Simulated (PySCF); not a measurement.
Species: C3HN3O.
SMILES: `N#Cc1nnco1`

Computed, not measured: CAM-B3LYP/def2-SVP geometry optimisation, gas phase in PySCF.

Masses are those of the commonest isotopes; rigid-rotor values at the optimised geometry. 

(1) What are A, B and C (GHz)?

(2) What kind of rotor is it?

(3) Is it planar, by Δ = Ic − Ia − Ib?

(4) Give the coordinates in the principal-axis frame, origin at the centre of mass.

(5) Where do the levels up to J = 4 lie, in K?

(6) Which types of transition are allowed, and where do some lines up to J = 3 fall?

Answers

(1) Ia = 48.78, Ib = 240.39, Ic = 289.17 u·Å²; 505379 MHz·u·Å²/I gives 10361, 2102 and 1748 MHz, that is A = 10.361, B = 2.1023, C = 1.7477 GHz.

(2) A near-prolate asymmetric top: κ = (2 × 2102 − 10361 − 1748)/(10361 − 1748) = -0.92.

(3) Planar: Δ = Ic − Ia − Ib = 0.00 u·Å². For a rigid frame Δ = −2 Σ m c², so it vanishes when all atoms lie in the ab plane; here none is more than 0.01 Å from it.

(4) The sense of each axis is arbitrary; atoms in the order of the calculation.
```json
{"atom": "N1", "mass (u)": "14.003", "a (Å)": "2.827", "b (Å)": "-0.011", "c (Å)": "0.002"}
{"atom": "C2", "mass (u)": "12.000", "a (Å)": "1.675", "b (Å)": "0.027", "c (Å)": "0.000"}
{"atom": "C3", "mass (u)": "12.000", "a (Å)": "0.250", "b (Å)": "0.079", "c (Å)": "-0.002"}
{"atom": "N4", "mass (u)": "14.003", "a (Å)": "-0.507", "b (Å)": "1.124", "c (Å)": "-0.001"}
{"atom": "N5", "mass (u)": "14.003", "a (Å)": "-1.797", "b (Å)": "0.657", "c (Å)": "0.002"}
{"atom": "C6", "mass (u)": "12.000", "a (Å)": "-1.720", "b (Å)": "-0.628", "c (Å)": "0.001"}
{"atom": "O7", "mass (u)": "15.995", "a (Å)": "-0.453", "b (Å)": "-1.072", "c (Å)": "-0.002"}
{"atom": "H8", "mass (u)": "1.008", "a (Å)": "-2.527", "b (Å)": "-1.357", "c (Å)": "0.006"}
```

(5) Above 0(0,0), as E/k:
J = 1: 1(0,1) 0.185, 1(1,1) 0.581, 1(1,0) 0.598
J = 2: 2(0,2) 0.554, 2(1,2) 0.934, 2(1,1) 0.985, 2(2,1) 2.174, 2(2,0) 2.174
J = 3: 3(0,3) 1.106, 3(1,3) 1.462, 3(1,2) 1.564, 3(2,2) 2.728, 3(2,1) 2.731, 3(3,1) 4.753, 3(3,0) 4.753
J = 4: 4(0,4) 1.840, 4(1,4) 2.166, 4(1,3) 2.336, 4(2,3) 3.467, 4(2,2) 3.475, 4(3,2) 5.493, 4(3,1) 5.493, 4(4,1) 8.326, 4(4,0) 8.326
Those of J = 1 are B + C, A + C and A + B.

(6) The dipole components are |μa| = 2.41 D, |μb| = 2.83 D, |μc| = 0.00 D; the mirror of this Cs structure is the ab plane, so μc vanishes by symmetry and there are no c-type lines. The squared components, which scale the intensities, stand as 0.72 : 1.00 (a : b). Some lines, for components of 0.1 D or more:

| type | branch | J(Ka,Kc) | MHz | lower level (cm⁻¹) |
| --- | --- | --- | --- | --- |
| a | Q | 2(1,1) ← 2(1,2) | 1064 | 0.649 |
| a | Q | 3(1,2) ← 3(1,3) | 2128 | 1.016 |
| b | R | 3(0,3) ← 2(1,2) | 3591 | 0.649 |
| a | R | 1(0,1) ← 0(0,0) | 3850 | 0.000 |
| a | R | 2(1,2) ← 1(1,1) | 7345 | 0.404 |
| a | R | 2(0,2) ← 1(0,1) | 7689 | 0.128 |
| b | Q | 1(1,0) ← 1(0,1) | 8613 | 0.128 |
| a | R | 3(1,3) ← 2(1,2) | 11011 | 0.649 |
| a | R | 3(0,3) ← 2(0,2) | 11506 | 0.385 |
| b | R | 1(1,1) ← 0(0,0) | 12108 | 0.000 |
| b | R | 2(1,2) ← 1(0,1) | 15604 | 0.128 |
| b | Q | 3(2,1) ← 3(1,2) | 24306 | 1.087 |
| b | Q | 2(2,1) ← 2(1,2) | 25839 | 0.649 |
| b | Q | 3(2,2) ← 3(1,3) | 26378 | 1.016 |
| b | R | 2(2,0) ← 1(1,1) | 33195 | 0.404 |
| b | R | 3(2,2) ← 2(1,1) | 36325 | 0.684 |
| b | Q | 3(3,0) ← 3(2,1) | 42129 | 1.898 |
| b | R | 3(3,0) ← 2(2,1) | 53735 | 1.511 |

CAM-B3LYP/def2-SVP frequencies: not computed here. Constants of a rigid frame at the computed geometry: no zero-point averaging, no centrifugal distortion. Quadrupole hyperfine structure (14N) is left out.

On one thread, Intel Xeon 6975P-C (x86_64), no GPU, shared host, this took 22 s and 0.46 GiB of memory at its peak. These figures are those of the optimisation.
